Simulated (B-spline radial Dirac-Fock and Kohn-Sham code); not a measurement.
# Th⁶⁺: input and output of one calculation

ΔSCF core binding energies without Breit or QED terms, calculated with a radial atomic solver. Keys: rel is the Hamiltonian (dirac, or spin-free x2c and nr, where L3 and M5 stand for the whole 2p and 3d shells), method is hf or an exchange,correlation pair (spin-unpolarised, also for the hole states), nuc the nuclear model, radius_factor scales its radius, rmax is the box in bohr, h the logarithmic mesh step, order the B-spline order, points the quadrature points per cell, c_factor scales the speed of light, and damp, ndamp, maxit and tol steer the iteration. The run stops when the commutator error falls below 10·tol·max(1, Z/10), or the numerical noise floor, and the energy has settled to about 1e-8 Ha; the virial ratio is −V/T.

Input (task.json):

```json
{"items": [{"Z": 90, "q": 6, "cfg": [[1, 0, 2], [2, 0, 2], [2, 1, 6], [3, 0, 2], [3, 1, 6], [3, 2, 10], [4, 0, 2], [4, 1, 6], [4, 2, 10], [4, 3, 14], [5, 0, 2], [5, 1, 6], [5, 2, 10], [6, 0, 2], [6, 1, 4]], "A": 232, "rrms": 5.7848, "do": "settings", "holes": ["K", "L3", "M5"],
  "settings": [{"rel": "dirac", "method": "hf", "nuc": "fermi", "radius_factor": 1.0, "rmax": 3.0, "h": 0.3, "order": 8, "points": 10, "c_factor": 1.0, "maxit": 96, "damp": 0.5, "ndamp": 3, "tol": 1e-08}]}]}
```

Command: `python xray2_run.py task.json out`

Ground-state iterations:

```
iter   energy (Ha)        error
   1   -26495.31813048  3.29e+00
   2   -26502.31982558  2.52e-01
   3   -26502.84707648  8.76e-02
   4   -26502.89798308  3.29e-02
   5   -26502.90631941  6.69e-03
   6   -26502.90676437  1.87e-03
   7   -26502.90679634  1.62e-04
   8   -26502.90679683  2.73e-05
   9   -26502.90679683  6.13e-07
```

The ground state converged in 9 iterations, with total energy -26502.90680 Ha, virial ratio 1.82724 and highest orbital energy -77.92 eV. ΔSCF binding energies: K (1s) 110395.3 eV, L3 (2p3/2) 16425.3 eV, M5 (3d5/2) 3410.5 eV.

Q: One setting is unsound. Which, and why?

A: rmax squeezes the outer orbitals. With the default settings (Dirac Hartree-Fock): The ground state converged in 10 iterations, with total energy -26503.36577 Ha, virial ratio 1.82736 and highest orbital energy -82.60 eV. ΔSCF binding energies: K (1s) 110399.3 eV, L3 (2p3/2) 16429.2 eV, M5 (3d5/2) 3414.2 eV.
